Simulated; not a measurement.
Charge is removed step by step from the 2p down level of neutral darmstadtium, starting from [He] 2s2 2p(up 3, down 3) 3s2 3p6 3d10 4s2 4p6 4d10 4f14 5s2 5p6 5d10 5f14 6s2 6p6 6d9 7s1. Calculated with a radial shooting solver on a logarithmic mesh with Libxc functionals: scalar-relativistic Kohn-Sham, LDA (Slater exchange, Perdew-Wang correlation), spin-polarised, spherical densities, finite nucleus; open shells are filled with parallel spins first (spin-orbit coupling, left out, can overturn this in heavy ions); Fermi nuclear charge, rms radius 6.05 fm (estimated from 0.836 A^(1/3) + 0.57 fm).

removed (e),E - E(0) (eV),eigenvalue (eV),E minus straight line (eV)
0,0.000,-28083,0.000
0.1,2801.1,-28122,-17.847
0.2,5606.1,-28162,-31.732
0.3,8415.1,-28202,-41.654
0.4,11228.1,-28241,-47.611
0.5,14045.0,-28281,-49.601
0.6,16865.9,-28321,-47.622
0.7,19690.8,-28360,-41.673
0.8,22520,-28400,-31.754
0.9,25352,-28440,-17.863
1,28189,-28479,0.000

Removing the whole electron costs 28189 eV by Delta-SCF, against 28083 eV from minus the eigenvalue at the starting occupation. Slater's transition state (half an electron removed) gives 28281 eV. Integrating minus the eigenvalue over the occupation (Janak's theorem) gives 28281 eV. In this scalar-relativistic scheme the density is built from large components alone, so the theorem holds only approximately. The mean slope of the eigenvalue, de/dn, is 397 eV per electron.

Run times: 11 timed runs behind this took 0.34 to 0.39 s of wall time each (median 0.35 s), on one thread (processor not recorded).
